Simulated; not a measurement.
Values are calculated unless marked as measured or tabulated.
Cn, configuration [Rn] 5f14 6d10 7s2 (a chosen configuration; the ground configuration is not known). Code: a radial shooting solver on a logarithmic mesh with Libxc functionals. Model: non-relativistic Kohn-Sham, PBE, spin-polarised, spherical densities, point nucleus; relativity is left out, which matters for an element this heavy.

Radial electron density D(r) = 4 pi r^2 rho(r):

```
   r/bohr * D(r) (the largest magnitude, 214, reaches the edge; | marks zero)
 0.002621 |            *
 0.003609 |                  *
 0.004971 |                          *
   0.0069 |                                 *
 0.009502 |                                     *
  0.01309 |                                    *
  0.01802 |                                   *
  0.02482 |                                         *
  0.03445 |                                                    *
  0.04744 |                                                      *
  0.06534 |                                                *
  0.08998 |                                                      *
   0.1239 |                                                   *
    0.172 |                                         *
   0.2369 |                                            *
   0.3262 |                         *
   0.4492 |                  *
   0.6186 |                 *
    0.852 |       *
    1.183 |    *
    1.629 |  *
    2.243 |*
    3.089 *
    4.254 *
    5.905 *
    8.132 *
     11.2 *
```

D(r) has 5 maxima, at r = 0.0102, 0.0417, 0.102, 0.224, 0.523 bohr, and minima at 0.0168, 0.0664, 0.171, 0.408 bohr, inside which lie 1.87, 11.39, 31.71, 61.95 electrons.

The run behind this needed 0.34 s of wall time on one thread (processor not recorded).
